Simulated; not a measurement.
The numbers below are computed, except where a source is named.
Species: Cs24+. Configuration: [Ar] 3d10 4s2 4p1 (the NIST ground configuration).

Code: a radial shooting solver on a logarithmic mesh with Libxc functionals. Model: Dirac Kohn-Sham, LDA (Slater exchange, Perdew-Wang correlation), spin-unpolarised, spherical densities, finite nucleus; open shells fill j = l - 1/2 first; Fermi nuclear charge, rms radius 4.8041 fm.

Energy parts (eV):
total: -204505.31
kinetic: 218163.37
electron-nucleus: -473423.35
Hartree: 55116.31
exchange-correlation: -4361.64

Orbitals (lengths in bohr, moments of r in powers of bohr; r(90%) holds 90 % of the orbital's charge):
| orbital | occ. | eigenvalue (eV) | r(90%) | small-component weight |
|---|---|---|---|---|
| 1s1/2 | 2 | -36489.91 | 0.0470 | 4.11e-02 |
| 2s1/2 | 2 | -6347.690 | 0.173 | 8.88e-03 |
| 2p1/2 | 2 | -6022.511 | 0.154 | 8.91e-03 |
| 2p3/2 | 4 | -5669.471 | 0.162 | 8.43e-03 |
| 3s1/2 | 2 | -1866.044 | 0.433 | 2.74e-03 |
| 3p1/2 | 2 | -1730.548 | 0.426 | 2.69e-03 |
| 3p3/2 | 4 | -1660.631 | 0.442 | 2.56e-03 |
| 3d3/2 | 4 | -1424.298 | 0.413 | 2.44e-03 |
| 3d5/2 | 6 | -1409.158 | 0.418 | 2.41e-03 |
| 4s1/2 | 2 | -828.6176 | 0.873 | 1.07e-03 |
| 4p1/2 | 1 | -775.3033 | 0.888 | 1.03e-03 |
| 4p3/2 | 0 | -755.1277 | 0.910 | 9.96e-04 |

The highest occupied level is 4p1/2 at -775.30 eV. Summed over all electrons, <r^2> = 3.020 bohr^2, which gives a Langevin (diamagnetic) susceptibility term of -2.39 x 10^-6 cm^3/mol. The electron density at the nucleus is 2.956e+05 e/bohr^3.

Run time: the calculation behind this took 0.09 s of wall time on one thread (processor not recorded).
